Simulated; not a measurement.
Consider the formal exchange of groups at the Si–Al bond: `OB[SiH2][AlH2]` + `CSCF` → `CS[SiH2]BO` + `F[CH2][AlH2]`.

Program: an electronic-structure code. Geometries: PBE0-D4/def2-TZVP. ΔE: electronic, gas phase. CCSD(T)/CBS is the MP2 limit (def2-TZVPP, def2-QZVPP) plus CCSD(T) − MP2 in def2-TZVPP, frozen cores. Functionals use def2-TZVPP. One conformer a species, not always the lowest.

Is it downhill or uphill in electronic energy at CCSD(T)/CBS, and by how much? (Estimate.)

The calculation gave: Downhill: ΔE = -11.4 kcal/mol.

What do these levels give: PBE0-D4, ωB97X-V, ωB97M-V, PBE, PBE0, HF/def2-TZVPP, SCS-MP2/def2-TZVPP, CCSD/def2-TZVPP, CCSD(T)/def2-TZVPP, HF/def2-QZVPP, MP2/CBS(def2), CCSD/CBS(def2)? (Estimate.)

The calculation gave: PBE0-D4 -8.8, ωB97X-V -10.6, ωB97M-V -12.5, PBE -7.4, PBE0 -8.3, HF/def2-TZVPP -12.1, SCS-MP2/def2-TZVPP -12.3, CCSD/def2-TZVPP -10.7, CCSD(T)/def2-TZVPP -10.4, HF/def2-QZVPP -12.3, MP2/CBS(def2) -13.4, CCSD/CBS(def2) -11.7 kcal/mol.

Largest T1 diagnostic among the species: 0.015.

From PBE to PBE0 (25 % exact exchange), in def2-TZVPP and without D4, ΔE moves by −0.9 kcal/mol. The D4 term adds −0.9 kcal/mol with B3LYP and −0.5 kcal/mol with PBE0; it sums over pairs of atoms, weighted by their polarisabilities, and B3LYP, whose exchange is more repulsive, gets the larger term.

B3LYP here is the variant with VWN-RPA as its local correlation; programs differ in this.

Wall-clock times of runs on species here (7 to 12 atoms): PBE0-D4/def2-TZVPP single point (4 runs), 1.4 to 4.4 s each; wB97X-V/def2-TZVPP single point (4 runs), 4 to 12 s each; PBE0-D4/def2-TZVP relaxation (4 runs), 11 to 86 s each; CCSD(T)/def2-TZVPP single point (4 runs), 15 s to 4 min each. They ran on 2 to 4 threads of AMD EPYC 9B45 or Arm Neoverse V1. The hosts were shared, and the program was a development build.
